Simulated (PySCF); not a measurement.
An unknown is described by computed data only.

Formula: C3H8AlNO.

- Rotational structure: rotational constants A, B, C: 5.346, 1.207, 1.029 GHz [PBE0-D3(BJ)/def2-SVP]
- UV, first state: lowest singlet excitation: 4.87 eV (255 nm, f = 0.002) [TDDFT PBE0/def2-SVPD]
- 13C NMR: chemical shifts (computed TMS as zero) by class: 124.2 (1 C), 54.0 (1 C), 1.2 (1 C) ppm [GIAO PBE0/pcSseg-1]
- NMR, other nuclei: isotropic shieldings of nuclei other than C and H, by class: 20 (1 N), 324 (1 O), 454 (1 Al) ppm [GIAO PBE0/pcSseg-1]
- Polarisability: 78.8 au [PBE0/def2-SVPD]
- Triplet: lowest triplet excitation (Tamm–Dancoff): 4.79 eV [TDA PBE0/def2-SVPD]

Electronic properties: PySCF, gas phase, density fitting. Levels stand in brackets. The structure is a single PBE0-D3(BJ)/def2-SVP conformer in the gas phase; no vibrational or solvent corrections. Each NMR value is the plain mean over a class of atoms that symmetry, rotation or inversion makes alike.

Question: What is the compound? Reason from the data.

Answer: Numbering: `[CH3:1][C:2]#[N+:3][AlH2-:4][O:5][CH3:6]`. 3 carbons fall into 3 classes; from least to most shielded: triply bonded carbon [C2] (124.2 ppm), methoxy carbon [C6] (54.0 ppm), methyl carbon [C1] (1.2 ppm). The other shieldings belong to: 20 ppm, nitrogen bonded to Al and C [N3]; 324 ppm, oxygen bonded to Al and C [O5]; 454 ppm, aluminium bonded to N, O and 2 H [Al4]. S1 is mainly HOMO→LUMO (weight 0.98); the largest Löwdin shares of the orbital it empties are 0.35 on the oxygen bonded to Al and C, 0.21 on an Al–H hydrogen, 0.20 on the aluminium bonded to N, O and 2 H and 0.09 on an Al–H hydrogen, of the orbital it fills 0.36 on the nitrogen bonded to Al and C, 0.34 on the triply bonded carbon, 0.13 on the methyl carbon and 0.05 on a methyl hydrogen. The optimised geometry has point group C1 and is an asymmetric top. Structure: `CC#[N+][AlH2-][O]C`. Computed isomers that give other values at the same levels: `OCCC#[N+][AlH3-]` (rotational constant A: 4.981 GHz; this holds for the one conformer computed). The assignments are read from this structure; whether some other isomer fits the data as well wasn't checked.

Shape of the structure used: `[CH3:1][C:2]#[N+:3][AlH2-:4][O:5][CH3:6]`: N3–Al4–O5–C6 -86°.

Wall time of the runs with 14 atoms in the input: PBE0/pcSseg-1 NMR shielding, 14 s; PBE0-D3(BJ)/def2-SVP geometry optimisation (2 runs), 48 s to 3.8 min each; TDDFT PBE0/def2-SVPD, 2.4 min. They ran on one thread (processor not recorded). Each time covers all that its run computed.
